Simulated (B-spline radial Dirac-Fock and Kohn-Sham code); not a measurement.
## Magnetic form factor of the 3d shell of Th⁶⁸⁺

System: the Th⁶⁸⁺ ion in the configuration [Ar] 3d4.

Method: relativistic Hartree-Fock (Dirac-Fock) wave functions, averaged over the configuration. Computed with a radial finite-basis atomic code. ⟨j_K⟩ is the integral of the 3d radial density with the spherical Bessel function j_K(4πsr), s = sin θ/λ.

```tsv
s (Å⁻¹)	⟨j0⟩	⟨j2⟩	⟨j4⟩
0	1.0000	0.0000	0.0000
0.05	0.9996	0.0001	0.0000
0.1	0.9985	0.0006	0.0000
0.15	0.9966	0.0013	0.0000
0.2	0.9940	0.0024	0.0000
0.25	0.9907	0.0037	0.0000
0.3	0.9866	0.0053	0.0000
0.35	0.9819	0.0072	0.0000
0.4	0.9764	0.0094	0.0000
0.45	0.9702	0.0118	0.0001
0.5	0.9633	0.0146	0.0001
0.6	0.9476	0.0207	0.0002
0.7	0.9294	0.0278	0.0003
0.8	0.9088	0.0357	0.0005
0.9	0.8860	0.0444	0.0009
1	0.8612	0.0538	0.0013
1.1	0.8346	0.0636	0.0018
1.2	0.8063	0.0739	0.0025
1.4	0.7459	0.0953	0.0045
1.6	0.6817	0.1171	0.0072
```

Radial moments of the shell: ⟨r²⟩ = 0.02028, ⟨r⁴⟩ = 0.0006870, ⟨r⁶⟩ = 3.501e-05 in powers of bohr.
